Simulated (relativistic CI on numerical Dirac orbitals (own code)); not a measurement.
# Inner-shell lines of Sm²⁷⁺

Method of calculation: Dirac-Coulomb-Breit CI, KLI orbitals optimised for each configuration, model QED (radiative potential, 1s self-energy scaled to tabulated hydrogen-like ionisation energies), unscaled Slater integrals (own radial code, finite nucleus).

CI space (outside the closed core 1s2 2p6 3s2 3p6 3d10): 2s2 4s2 4p5, 2s 4s2 4p6, 2s 4s2 4p5 5p, 2s 4s 4p6 5p, 2s2 4s 4p6. Levels of other configurations are missing.

The table holds the strongest lines. The upper levels have an inner-shell vacancy. Auger decay, open to those above the ionisation limit, is not computed, and radiative decays to configurations outside the model are missing too. Absolute energies can be off by a few tenths of a per cent, so close lines can change order. LS names give the leading component, which can be well under half, for lower levels too. Brackets number the levels in order of energy.

```tsv
E (eV)	Upper	Lower	A (s⁻¹)	gA (s⁻¹)
7611.3	2s 4s2 4p6 2S_1/2 [4]	2s2 4s2 4p5 2P°_1/2 [2]	5.47e+13	1.09e+14
7646.4	2s 4s2 4p6 2S_1/2 [4]	2s2 4s2 4p5 2P°_3/2 [1]	8.77e+13	1.75e+14
8076.6	2s 4s2 4p5 5p 4S_3/2 [5]	2s2 4s2 4p5 2P°_3/2 [1]	4.58e+12	1.83e+13
8076.9	2s 4s 4p6 5p 4P°_3/2 [24]	2s2 4s 4p6 2S_1/2 [3]	1.21e+13	4.84e+13
8077.5	2s 4s2 4p5 5p 2D_5/2 [6]	2s2 4s2 4p5 2P°_3/2 [1]	1.34e+13	8.05e+13
8077.7	2s 4s2 4p5 5p 2S_1/2 [7]	2s2 4s2 4p5 2P°_3/2 [1]	1.75e+13	3.49e+13
8078.4	2s 4s2 4p5 5p 2D_3/2 [8]	2s2 4s2 4p5 2P°_3/2 [1]	6.09e+12	2.44e+13
8079.1	2s 4s2 4p5 5p 2D_3/2 [17]	2s2 4s2 4p5 2P°_1/2 [2]	1.32e+13	5.30e+13
8082.1	2s 4s 4p6 5p 2P°_1/2 [25]	2s2 4s 4p6 2S_1/2 [3]	1.21e+13	2.41e+13
8084.6	2s 4s2 4p5 5p 2S_1/2 [18]	2s2 4s2 4p5 2P°_1/2 [2]	9.74e+12	1.95e+13
8091.6	2s 4s2 4p5 5p 2P_3/2 [10]	2s2 4s2 4p5 2P°_3/2 [1]	9.70e+12	3.88e+13
8092.1	2s 4s 4p6 5p 2P°_3/2 [27]	2s2 4s 4p6 2S_1/2 [3]	1.77e+13	7.07e+13
8092.1	2s 4s2 4p5 5p 2P_1/2 [11]	2s2 4s2 4p5 2P°_3/2 [1]	1.15e+13	2.30e+13
8092.4	2s 4s2 4p5 5p 2D_5/2 [12]	2s2 4s2 4p5 2P°_3/2 [1]	2.21e+13	1.33e+14
8092.8	2s 4s 4p6 5p 2P°_1/2 [28]	2s2 4s 4p6 2S_1/2 [3]	2.09e+13	4.18e+13
8094.1	2s 4s2 4p5 5p 2P_1/2 [21]	2s2 4s2 4p5 2P°_1/2 [2]	2.35e+13	4.70e+13
8094.4	2s 4s2 4p5 5p 2D_3/2 [22]	2s2 4s2 4p5 2P°_1/2 [2]	2.26e+13	9.03e+13
8094.6	2s 4s2 4p5 5p 2P_3/2 [14]	2s2 4s2 4p5 2P°_3/2 [1]	1.60e+13	6.42e+13
8097.0	2s 4s 4p6 5p 2P°_3/2 [29]	2s2 4s 4p6 2S_1/2 [3]	6.06e+12	2.43e+13
8098.9	2s 4s2 4p5 5p 2S_1/2 [15]	2s2 4s2 4p5 2P°_3/2 [1]	7.77e+12	1.55e+13
```

Time and hardware: the calculation behind this took 0.25 s (wall time) on one thread (processor not recorded).
